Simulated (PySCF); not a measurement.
fluoroethane (C2H5F), singlet, at a GFN2-xTB geometry; DF-MP2/cc-pVDZ (PySCF).

Starting point, a job that works:

PySCF was given this input:
```python
from pyscf import gto, scf, mp

mol = gto.Mole()
mol.atom = '''
    C     1.183258   -0.137961    0.246484
    C    -0.310337   -0.401227    0.219799
    F    -0.954788    0.576746   -0.501552
    H     1.678522   -0.916968    0.818683
    H     1.580896   -0.131135   -0.765330
    H     1.385890    0.826004    0.706529
    H    -0.743833   -0.381014    1.225134
    H    -0.545911   -1.352469   -0.268740
'''
mol.basis = 'cc-pvdz'
mol.charge = 0
mol.spin = 0
mol.verbose = 4
mol.build()

mf = scf.RHF(mol)
mf = mf.density_fit(auxbasis='def2-universal-jkfit')
mf.kernel()

pt = mp.MP2(mf, frozen=3)
pt.kernel()
print('E(MP2) = %.10f' % pt.e_tot)
```

It converges to -178.56430 Eh.

Edit:
```diff
-pt = mp.MP2(mf, frozen=3)
+pt = mp.MP2(mf)
 pt.kernel()
```

Question: What does the program do after this edit?

Answer: frozen was left out, so core electrons are correlated in a valence basis. The run ends without an error, but with the wrong result: -178.57179 Eh against -178.56430 Eh for the correct input (-4.70 kcal/mol). Signs: MP2 correlation energy -0.4821 Eh in place of -0.4746 Eh.

Edit:
```diff
-pt = mp.MP2(mf, frozen=3)
-pt.kernel()
+pt = mp.MP2(mf)
+pt.kernel(3)
 print('E(MP2) = %.10f' % pt.e_tot)
```

Question: Predict the outcome of the edited job.

Answer: The core count was passed to kernel() in place of the constructor. The run ends without an error, but with the wrong result: -178.57179 Eh against -178.56430 Eh for the correct input (-4.70 kcal/mol). Signs: MP2 correlation energy -0.4821 Eh in place of -0.4746 Eh.

Edit:
```diff
-pt = mp.MP2(mf, frozen=3)
+pt = mp.MP2(mf)
 pt.kernel()
+pt.frozen = 3
 print('E(MP2) = %.10f' % pt.e_tot)
```

Question: Predict the outcome of the edited job.

Answer: frozen was set behind kernel(). The run ends without an error, but with the wrong result: -178.57179 Eh against -178.56430 Eh for the correct input (-4.70 kcal/mol). Signs: MP2 correlation energy -0.4821 Eh in place of -0.4746 Eh.

Edit:
```diff
-pt = mp.MP2(mf, frozen=3)
+pt = mp.MP2(mf, frozen=[1, 2, 3])
 pt.kernel()
```

Question: What happens when this is run?

Answer: The frozen orbitals were listed from 1, but PySCF counts from 0. The run ends without an error, but with the wrong result: -178.51140 Eh against -178.56430 Eh for the correct input (33.20 kcal/mol). Signs: MP2 correlation energy -0.4217 Eh in place of -0.4746 Eh.
